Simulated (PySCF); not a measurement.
**A survey of ¹⁹F NMR shifts**

[PySCF: GFN2-xTB structure; shielding tensors at PBE0/pcSseg-1 (GIAO); one averaged value for each set of equivalent atoms; relativity neglected; a single conformation; in vacuum]

Shieldings were converted by a linear fit to measured shifts: ¹⁹F: δ = 146.13 − 0.903σ +14.6 on sp3 carbon (rms 6.0 ppm, 223 shifts, 7.0 ppm with the 5 outliers that the fit left out vs CFCl3, solution or neat liquid). Occasional misses reach two or three times the rms, and more in compound classes unlike the fitted ones.

Problem. Give the ¹⁹F shifts of `C=C(F)C(F)(F)C(F)(F)C(F)(F)F`, `CC(C)(CF)O[SiH3]`.

Solution. 
```tsv
compound	environment	δ (ppm)
[CH2:1]=[C:2]([F:3])[C:4]([F:5])([F:6])[C:7]([F:8])([F:9])[C:10]([F:11])([F:12])[F:13]	F11/12/13: fluorine of a CF3 group (×3)	-77.5
[CH2:1]=[C:2]([F:3])[C:4]([F:5])([F:6])[C:7]([F:8])([F:9])[C:10]([F:11])([F:12])[F:13]	F3: vinylic fluorine	-112.9
[CH2:1]=[C:2]([F:3])[C:4]([F:5])([F:6])[C:7]([F:8])([F:9])[C:10]([F:11])([F:12])[F:13]	F5/6: fluorine of a CF2 group (×2)	-115.3
[CH2:1]=[C:2]([F:3])[C:4]([F:5])([F:6])[C:7]([F:8])([F:9])[C:10]([F:11])([F:12])[F:13]	F8/9: fluorine of a CF2 group (×2)	-124.8
CC(C)(CF)O[SiH3]	fluorine on an sp3 carbon	-222.0
```

Problem. Match the shifts -58.0, -168.4, -202.9, -218.3 ppm to `F[C@@H]1C[Si@@H](P)C[SiH2]1`, `FCOC1=CCCO1`, `C=CO/C(=C/F)OC`, `FC(F)(F)C1[SiH2]P[SiH2]1`.

Solution. -58.0: FC(F)(F)C1[SiH2]P[SiH2]1 (fluorine of a CF3 group); -168.4: FCOC1=CCCO1 (fluorine on an sp3 carbon); -202.9: F[C@@H]1C[Si@@H](P)C[SiH2]1 (fluorine on an sp3 carbon); -218.3: C=CO/C(=C/F)OC (vinylic fluorine).

Run times: 6 timed runs behind this (PBE0/pcSseg-1 NMR shielding; inputs of 14 to 18 atoms) took 20 to 67 s of wall time each (median 31 s), on one thread of various Arm Neoverse and Intel Xeon processors (where recorded). Some hosts were shared with other jobs, which can slow a run.
